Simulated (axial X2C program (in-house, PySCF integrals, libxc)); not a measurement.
# Levels of FrMg by electron attachment to FrMg⁺ (EOM-EA-CCSD)

Calculated with an in-house all-electron X2C program for linear molecules (integrals from PySCF): two-component X2C with atomic mean-field Coulomb and Gaunt terms, Gaussian nuclei, basis Fr dyall-acv3z, Mg dyall-acv3z with contracted cores.

R = 4.548 Å (1.045 times 4.352 Å, the PBE0 minimum at charge 0 for the lowest determinant).

Levels of FrMg obtained by attaching an electron to FrMg⁺:

| Ω | binding energy (eV) | above lowest (cm⁻¹) | attached spinor | one-particle weight |
| --- | --- | --- | --- | --- |
| 1/2 | 3.755 | 0 | 69% Fr sσ, 22% Mg pσ | 0.97 |
| 1/2 | 2.713 | 8402 | 47% Mg pπ, 35% Fr pπ, 12% Fr dπ | 0.95 |
| 3/2 | 2.654 | 8877 | 55% Mg pπ, 27% Fr pπ, 17% Fr dπ | 0.95 |
| 1/2 | 2.443 | 10578 | 45% Mg pσ, 24% Fr pσ, 12% Fr sσ | 0.94 |
| 1/2 | 2.095 | 13390 | 48% Fr pπ, 29% Fr dπ, 9% Mg pπ | 0.98 |
| 3/2 | 2.027 | 13934 | 63% Fr pπ, 31% Fr dπ, 6% Mg pπ | 0.98 |
| 1/2 | 2.000 | 14153 | 42% Fr pσ, 38% Fr dσ, 8% Fr pπ | 0.98 |

Question: Take the first Ω = 1/2 and Ω = 3/2 rows of π character: how far apart are they, and which lies lower?

Answer: E(3/2) − E(1/2) = 8877 − 8402 = 475 cm⁻¹ at EOM-EA-CCSD: regular, Ω = 1/2 lower. Splittings at this level can be off by ten to twenty per cent.

This point took 11 s on 1 thread of Arm Neoverse V2, on a shared host.

Reference electrons by ω block (each with its −ω partner): 1/2: 29, 3/2: 14, 5/2: 5, 7/2: 1. 10 electrons of FrMg⁺ correlated (inner shells frozen), 92 natural virtual spinors (a truncated set); levels can be off by some tenths of an eV. Roots sought by Ω: (1/2: 5, 3/2: 4, 5/2: 2, 7/2: 1); rows need 60 % one-particle weight and stop where some Ω has no more roots. Missing are any skipped roots, higher Ω and states of a further excitation; these come out far too high here and may in truth be low or lowest. T1 of the reference 0.006 (Lee–Taylor). The reference was not checked to be the lowest state of its species. Number of frozen shells: Fr 5 s, 4 p, 3 d, 1 f; Mg 2 s, 1 p.
